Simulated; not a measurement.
Reactions of C₂H₆FInO (`C[CH2][In]([OH])[F]`).

Calculated with an electronic-structure code (gas phase, PBE0-D4/def2-TZVP geometries, no zero-point term in ΔE). CCSD(T)/CBS is the MP2 limit (def2-TZVPP, def2-QZVPP) plus CCSD(T) − MP2 in def2-TZVPP, frozen cores. This one scheme is used for every species. Functionals use def2-TZVPP. Triplets are unrestricted, without spin–orbit coupling. def2 core potentials past Kr. For In outer-core shells are correlated without core-valence functions, which leaves a few kJ/mol of doubt a bond. Each species was taken in one conformer, which may not be the lowest.

```json
{"reaction": "`C[CH2][In]([OH])[F]` + CH₃OH → `C[O][In]([OH])[F]` + `CC`", "HF/CBS(def2) (eV)": "-0.42", "ωB97M-V (eV)": "-0.26", "CCSD(T)/CBS(def2) (eV)": "-0.27"}
{"reaction": "`C[CH2][In]([OH])[F]` → `[OH][InH][F]` + `C=C`", "HF/CBS(def2) (eV)": "0.91", "ωB97M-V (eV)": "1.29", "CCSD(T)/CBS(def2) (eV)": "1.34"}
{"reaction": "`C[CH2][In]([OH])[F]` + `C[CH2][AlH2]` → `C[CH2][AlH][CH2]C` + `[OH][InH][F]`", "HF/CBS(def2) (eV)": "-0.08", "ωB97M-V (eV)": "-0.12", "CCSD(T)/CBS(def2) (eV)": "-0.03"}
{"reaction": "`C[CH2][In]([OH])[F]` + `NC([SiH3])S` → `CNC([SiH3])S` + `[CH3][In]([OH])[F]`", "HF/CBS(def2) (eV)": "0.14", "ωB97M-V (eV)": "0.13", "CCSD(T)/CBS(def2) (eV)": "0.16"}
{"reaction": "`C[CH2][In]([OH])[F]` → `[CH2]` (triplet) + `[CH3][In]([OH])[F]`", "HF/CBS(def2) (eV)": "2.82", "ωB97M-V (eV)": "4.38", "CCSD(T)/CBS(def2) (eV)": "4.38"}
{"reaction": "`C[CH2][In]([OH])[F]` + H–F → `[OH][In]([F])[CH2]F` + CH₄", "HF/CBS(def2) (eV)": "0.43", "ωB97M-V (eV)": "0.53", "CCSD(T)/CBS(def2) (eV)": "0.71"}
{"reaction": "`C[CH2][In]([OH])[F]` + H–F → `C[CH2][In]([F])[F]` + H₂O", "HF/CBS(def2) (eV)": "-0.53", "ωB97M-V (eV)": "-0.43", "CCSD(T)/CBS(def2) (eV)": "-0.36"}
```

Largest T1 diagnostic: 0.017, for `C[O][In]([OH])[F]`.

Wall-clock times of runs on species here (2 to 16 atoms): PBE0-D4/def2-TZVPP single point (17 runs), 0.15 to 4.8 s each; wB97M-V/def2-TZVPP single point (17 runs), 0.55 to 18 s each; MP2/def2-QZVPP single point (9 runs), 12 to 42 s each; PBE0-D4/def2-TZVP vibrational analysis (13 runs), 0.8 s to 5 min each. They ran on 2 to 4 threads of various AMD EPYC, Arm Neoverse and Intel Xeon processors (where recorded). Some hosts were shared, so the times are rough. The program was a development build.
